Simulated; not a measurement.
All-electron atom: Sg IV in [Rn] 5f14 6d2 7p1 (not the ground configuration).

Calculated with a radial shooting solver on a logarithmic mesh with Libxc functionals: Dirac Kohn-Sham, OLYP, spin-unpolarised, spherical densities, point nucleus; open shells fill j = l - 1/2 first.

Energy parts (eV):
| part | energy |
|---|---|
| total | -1111267.74 |
| kinetic | 1520094.78 |
| electron-nucleus | -3014182.55 |
| Hartree | 400285.80 |
| exchange-correlation | -17465.77 |

Orbitals (lengths in bohr, moments of r in powers of bohr; <r^-3> diverges for s and p1/2; r(90%) holds 90 % of the orbital's charge):
\begin{tabular}{lrrrrrrr}
orbital & occ. & eigenvalue (eV) & <r^4> & <r^-3> & <r> & r(90%) & small-component weight \\ \hline
1s1/2 & 2 & -165955.5 & 8.683e-08 & - & 0.01081 & 0.0204 & 1.81e-01 \\
2s1/2 & 2 & -32875.91 & 0.00001085 & - & 0.04451 & 0.0715 & 4.39e-02 \\
2p1/2 & 2 & -31801.50 & 5.908e-06 & - & 0.03520 & 0.0610 & 4.40e-02 \\
2p3/2 & 4 & -23807.59 & 0.00001509 & 59880 & 0.04757 & 0.0775 & 3.45e-02 \\
3s1/2 & 2 & -8684.196 & 0.0003884 & - & 0.1172 & 0.174 & 1.53e-02 \\
3p1/2 & 2 & -8204.853 & 0.0003209 & - & 0.1092 & 0.167 & 1.53e-02 \\
3p3/2 & 4 & -6295.036 & 0.0006318 & 15840 & 0.1313 & 0.197 & 1.25e-02 \\
3d3/2 & 4 & -5598.133 & 0.0003849 & 2861 & 0.1122 & 0.175 & 1.24e-02 \\
3d5/2 & 6 & -5251.048 & 0.0004601 & 1996 & 0.1184 & 0.183 & 1.17e-02 \\
4s1/2 & 2 & -2417.831 & 0.007411 & - & 0.2521 & 0.361 & 5.87e-03 \\
4p1/2 & 2 & -2195.133 & 0.007301 & - & 0.2486 & 0.361 & 5.75e-03 \\
4p3/2 & 4 & -1662.865 & 0.01317 & 4517 & 0.2897 & 0.418 & 4.66e-03 \\
4d3/2 & 4 & -1329.677 & 0.01277 & 789.6 & 0.2819 & 0.416 & 4.44e-03 \\
4d5/2 & 6 & -1239.247 & 0.01480 & 532.6 & 0.2932 & 0.432 & 4.21e-03 \\
4f5/2 & 6 & -800.1684 & 0.01280 & 142.0 & 0.2736 & 0.418 & 3.86e-03 \\
4f7/2 & 8 & -774.1906 & 0.01372 & 130.0 & 0.2789 & 0.425 & 3.76e-03 \\
5s1/2 & 2 & -609.7750 & 0.1135 & - & 0.5050 & 0.711 & 2.14e-03 \\
5p1/2 & 2 & -515.1352 & 0.1282 & - & 0.5174 & 0.735 & 2.02e-03 \\
5p3/2 & 4 & -369.7337 & 0.2340 & 1225 & 0.6016 & 0.854 & 1.58e-03 \\
5d3/2 & 4 & -235.8514 & 0.3340 & 188.3 & 0.6465 & 0.935 & 1.35e-03 \\
5d5/2 & 6 & -214.8027 & 0.3943 & 124.1 & 0.6736 & 0.975 & 1.26e-03 \\
5f5/2 & 6 & -62.3158 & 1.305 & 21.33 & 0.8475 & 1.31 & 8.07e-04 \\
5f7/2 & 8 & -58.5796 & 1.468 & 19.02 & 0.8703 & 1.35 & 7.70e-04 \\
6s1/2 & 2 & -121.5075 & 2.367 & - & 1.077 & 1.52 & 5.63e-04 \\
6p1/2 & 2 & -90.9413 & 3.442 & - & 1.172 & 1.67 & 4.72e-04 \\
6p3/2 & 4 & -65.0242 & 7.293 & 204.5 & 1.412 & 2.02 & 3.25e-04 \\
6d3/2 & 2 & -31.9668 & 25.49 & 18.82 & 1.874 & 2.78 & 1.78e-04 \\
6d5/2 & 0 & -29.9212 & 31.41 & 11.92 & 1.975 & 2.93 & 1.60e-04 \\
6f5/2 & 0 & -10.9608 & 686.3 & 0.3668 & 4.355 & 6.38 & 2.67e-05 \\
6f7/2 & 0 & -10.8977 & 708.2 & 0.3479 & 4.399 & 6.43 & 2.65e-05 \\
7s1/2 & 0 & -30.7961 & 71.85 & - & 2.526 & 3.58 & 1.07e-04 \\
7p1/2 & 1 & -23.7667 & 132.4 & - & 2.931 & 4.19 & 7.97e-05 \\
7p3/2 & 0 & -19.9859 & 248.7 & 31.31 & 3.456 & 4.91 & 5.91e-05 \\
\end{tabular}

The highest occupied level is 7p1/2 at -23.767 eV. The configuration is held as typed, so some empty levels lie below it. Summed over all electrons, <r^2> = 55.42 bohr^2, which gives a Langevin (diamagnetic) susceptibility term of -43.9 x 10^-6 cm^3/mol.

Run on one thread of a shared host, so times are rough (Arm Neoverse N1): 0.33 s of CPU time, 0.33 s wall, 15 iterations on 2585 mesh points.
